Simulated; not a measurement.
A set of 12 reactions (redistribution), with CCSD(T)/CBS values in kJ/mol:

| reaction | ΔE |
| --- | --- |
| `CCB1CC1` + `[AlH2][BH][GeH3]` → `[AlH2][B]1CC1` + `CC[BH][GeH3]` | -23.7 |
| `[CH3][AlH][Se]C` + `C[SiH2]C(O)O` → `C[Se]C(O)O` + `[CH3][AlH][SiH2]C` | 137.1 |
| `[CH3][AlH][O][SiH2][GaH2]` + `CN[SiH3]` → `C[NH][GaH2]` + `[CH3][AlH][O][SiH2][SiH3]` | -7.5 |
| `CSB(N)F` + `[CH3][In]([OH])[Br]` → `CSB(C)N` + `[OH][In]([F])[Br]` | 75.7 |
| `CS[SiH](O)S` + `[SiH3][GaH2]` → `CS[SiH2]O` + `S[SiH2][GaH2]` | 11.8 |
| `F[SiH2]C[SiH](F)F` + `CC[SiH2]O` → `CC[SiH2][SiH2]F` + `OC[SiH](F)F` | 237.1 |
| `CB[NH][AlH][CH3]` + `[CH3][Al]([F])[CH2][SiH3]` → `C[BH][Al]([CH3])[F]` + `[CH3][AlH][NH]C[SiH3]` | 271.4 |
| `C=[CH][GaH2]` + `C=C[SiH2][GeH3]` → `C=[CH][GaH][GeH3]` + `C=C[SiH3]` | -25.6 |
| `B[SiH2][SiH2]Cl` + `O[SiH2][SiH3]` → `O[SiH2][SiH2]Cl` + `B[SiH2][SiH3]` | -11.3 |
| `CN[Si](F)(Cl)OC` + `[SiH3][SeH]` → `CO[Si](F)(Cl)[SeH]` + `CN[SiH3]` | 32.5 |
| `C[Si](F)(F)Cl` + `[SiH3]C[SiH2]Cl` → `F[Si](F)(Cl)[SiH2]Cl` + `CC[SiH3]` | 96.9 |
| `CB[NH][AlH][CH3]` + `O[SiH2]OC[SiH3]` → `[CH3][AlH][O][SiH2]O` + `CBNC[SiH3]` | -119.7 |

Gas-phase electronic energies from the program, PBE0-D4/def2-TZVP geometries. CCSD(T)/CBS adds triple-zeta CCSD(T) − MP2 to the extrapolated MP2 energy (def2 sets, frozen cores). DFT in def2-TZVPP. B3LYP here is the variant with VWN-RPA as its local correlation; programs differ in this. def2 core potentials past Kr. For Br, Ga, Ge, In, Se outer-core shells are correlated without core-valence functions, which leaves a few kJ/mol of doubt a bond. Scalar relativity is left out up to krypton. One conformer a species, not always the lowest. Close contacts that the SMILES don't draw, and that count in the energies: Cl···B 2.28 Å in `B[SiH2][SiH2]Cl`.

Give the mean, mean absolute and largest difference (level minus CCSD(T)/CBS, kJ/mol) for: r2SCAN-D4, PBE0-D4, B3LYP-D4, ωB97X-V, ωB97M-V, B2PLYP, r2SCAN, PBE0, B3LYP, SCS-MP2/def2-TZVPP, CCSD/def2-TZVPP, HF/def2-QZVPP, MP2/def2-QZVPP, HF/CBS(def2). (An estimate is asked.)

The program gave:
```csv
level,mean,mean absolute,largest
r2SCAN-D4,0.0,2.4,-7.6
PBE0-D4,-2.2,5.6,-20.8
B3LYP-D4,-2.1,3.8,-12.9
ωB97X-V,-1.4,3.6,-11.4
ωB97M-V,3.0,3.0,8.9
B2PLYP,-0.2,1.9,4.7
r2SCAN,-0.1,2.2,-7.8
PBE0,-2.3,5.9,-21.7
B3LYP,-2.4,5.3,-14.8
SCS-MP2/def2-TZVPP,1.4,2.6,7.3
CCSD/def2-TZVPP,0.6,2.5,8.5
HF/def2-QZVPP,1.5,8.8,-35.2
MP2/def2-QZVPP,3.5,4.9,15.9
HF/CBS(def2),1.5,8.8,-35.2
```

The largest T1 diagnostic in the set is 0.015, for `C[NH][GaH2]` (customary mark 0.02).

CCSD(T)/CBS is a level of theory with its own doubt, and the functionals carry their triple-zeta basis error, so these figures describe this set and don't rank the functionals.

Wall times of runs on species here (5 to 15 atoms): PBE0-D4/def2-TZVPP single point (46 runs), 1.3 to 6.5 s each on 2 to 4 threads, plus one NVIDIA H100 GPU for 3 of the runs; B97M-V/def2-TZVPP single point (31 runs), 3.2 to 18 s each on 2 to 4 threads, plus one NVIDIA H100 GPU for one of the runs; MP2/def2-QZVPP single point (45 runs), 5 to 47 s each on 2 to 4 threads, plus one NVIDIA H100 GPU for 4 of the runs; CCSD(T)/def2-TZVPP single point (46 runs), 2.4 s to 18 min each on 2 to 4 threads, plus one NVIDIA H100 GPU for 5 of the runs. They ran on various AMD EPYC, Arm Neoverse and Intel Xeon processors (where recorded). Some hosts and some GPUs were shared with other jobs. The program was a development build.
